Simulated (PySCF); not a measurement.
The isolated species B(PH3)Me3 (`CB(C)(C)<-P`) is ionised with Mg Kα (hν = 1253.6 eV). Calculated photoelectron kinetic energies of its computed core levels, recoil neglected:

```tsv
line	kinetic energy (eV)
1	1115.79
2	1114.90
3	1059.71
4	964.43
```

Computed with delta-SCF UKS SCAN, pcX-2 on the ionised atom, pcseg-1 elsewhere, spin-free X2C in PySCF.

**Question.** Which element, shell and site does each line come from? Bonds: B1–P2, B1–C6, B1–C10, B1–C14. Hydrogens: H3, H4, H5 on P2; H7, H8, H9 on C6; H11, H12, H13 on C10; H15, H16, H17 on C14.

**Answer.** Against the vacuum level, binding energy = hν − kinetic energy.

```json
{"line": "1", "binding energy (eV)": "137.81", "level": "P 2p3/2", "atoms": "P2", "environment": "phosphorus bonded to B and 3 H"}
{"line": "2", "binding energy (eV)": "138.70", "level": "P 2p1/2", "atoms": "P2", "environment": "phosphorus bonded to B and 3 H"}
{"line": "3", "binding energy (eV)": "193.89", "level": "B 1s", "atoms": "B1", "environment": "boron bonded to 3 C and P"}
{"line": "4", "binding energy (eV)": "289.17", "level": "C 1s", "atoms": "C6/C10/C14", "environment": "carbon bonded to B and 3 H"}
```

Out of reach at this photon energy: P 1s (2151.4 eV).

**Question.** Where does line 2 move with hν = 800.0 eV?

**Answer.** To 800.0 − 138.70 = 661.30 eV; every photoline shifts by the change in photon energy, -453.6 eV.

**Question.** Which photon energy gives electrons from C 1s of C6/C10/C14 a kinetic energy of 50 eV, and what is their de Broglie wavelength?

**Answer.** hν = 289.17 + 50 = 339.17 eV, recoil neglected; λ = 12.264 Å/√(E/eV) = 1.73 Å.

Other core shells, valence and Auger electrons aren't listed. Atoms equivalent by their bonding share one computed value, that of the first of them. For 2p shells one spin-free hole was relaxed; a mean-field spin–orbit operator and the ground-state splitting of the three 2p orbitals were then diagonalised within the shell. The shell's mean is (2 × 2p3/2 + 2p1/2)/3, and the degeneracies 2j + 1 give areas of 2:1. 2p1/2 minus 2p3/2 (ligand field included): P 0.89 eV. Geometry: PBE0-D3(BJ)/def2-SVP; no solvent, vibrations or thermal averaging.

Timing: the PySCF run behind this (17 atoms in its input) took 39 s of wall time on one thread of Arm Neoverse V1, with a peak memory of 0.61 GiB. The host was shared with other jobs, which can slow a run.
